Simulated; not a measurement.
The gradient vanishes at this geometry of GeH6.

```xyz
7

Ge     0.0000     0.0000     0.5236
H      0.0000     0.0000     2.1022
H      0.0000     0.0000    -1.3870
H      0.9790     0.0000    -1.0707
H      0.0000     1.4936     0.2168
H     -0.9790     0.0000    -1.0707
H      0.0000    -1.4936     0.2168
```
Charge 0, spin multiplicity 1.

### Question
A frequency calculation with Hartree-Fock/def2-TZVP, restricted as run follows. What does it show?

### Answer
First-order saddle, 2149i cm⁻¹. Vibrational wavenumbers (cm⁻¹): 2149i, 542, 658, 844, 903, 1014, 1176, 1196, 1423, 1490, 1760, 1961 (the lowest ones). The lowest imaginary mode moves mainly H3, H4, H6. Stepping along it and relaxing lowers the energy by 100.7 kcal/mol: it ends as separated GeH4 + H2 (closest contact H3···H4 4.1 Å), SMILES [GeH4].[H][H], and the point group is then Cs (shallow minimum of a very loose contact (lowest mode 21 cm⁻¹)). At the end point: Distances between the pieces and their soft modes are only loosely converged.
